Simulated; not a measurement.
`BB1OC1F` + HCl → `FC1OB1Cl` + BH₃ at 400 K and 1 bar (cleavage of the B–B bond).

Program: an electronic-structure code. Geometries: PBE0-D4/def2-TZVP. ΔE: electronic, gas phase. CCSD(T)/CBS adds triple-zeta CCSD(T) − MP2 to the extrapolated MP2 energy (def2 sets, frozen cores). This one scheme is used for every species.

| species | CCSD(T)/CBS energy (Eh) | H − E (kJ/mol) | S (J/(mol·K)) |
| --- | --- | --- | --- |
| `BB1OC1F` | -264.35927 | 149.1 | 330.9 |
| HCl | -460.38127 | 29.6 | 195.4 |
| `FC1OB1Cl` | -698.21416 | 96.6 | 322.4 |
| BH₃ | -26.55200 | 82.6 | 199.4 |

H − E and S are ideal-gas, rigid-rotor, harmonic terms from PBE0-D4/def2-TZVP, for one conformer and one mirror image of each species. 1 Eh = 2625.50 kJ/mol, R = 8.31446 J/(mol·K).

Task: By hand: ΔE, ΔH, ΔS and ΔG.

Result: ΔE = (-698.21416) + (-26.55200) − (-264.35927) − (-460.38127) = -0.02562 Eh = -67.3 kJ/mol. Δ(H − E) = 96.6 + 82.6 − 149.1 − 29.6 = 0.5, so ΔH = -66.8 kJ/mol. ΔS = 322.4 + 199.4 − 330.9 − 195.4 = -4.5 J/(mol·K). ΔG = -66.8 − 400 × (-4.5)/1000 = -65.0 kJ/mol.

Task: By hand: the equilibrium constant, and the temperature at which ΔG would vanish if ΔH and ΔS stayed fixed.

Result: log₁₀ K = −ΔG/(RT ln 10) = 8.5. ΔG = 0 at ΔH/ΔS = 14844 K, far beyond where these terms or the molecules hold.

The number of gas molecules stays the same, so ΔS is small and ΔH decides. A doubt of 5 kJ/mol in ΔE shifts log₁₀ K by 0.7 here. Other conformers and mirror images would add mixing entropy, several J/(mol·K) or more a flexible species. These are equilibria of isolated gas molecules and say nothing of rates. Largest T1 diagnostic: 0.016 (customary marks: 0.02 for closed shells, 0.045 for open ones).

Wall times of runs on species here (2 to 8 atoms): PBE0-D4/def2-TZVP relaxation (4 runs), 0.65 to 34 s each; PBE0-D4/def2-TZVP vibrational analysis (4 runs), 1.5 s to 1.8 min each. They ran on 2 to 4 threads of Arm Neoverse V1 (where recorded). Some hosts were shared, and the program was a development build.
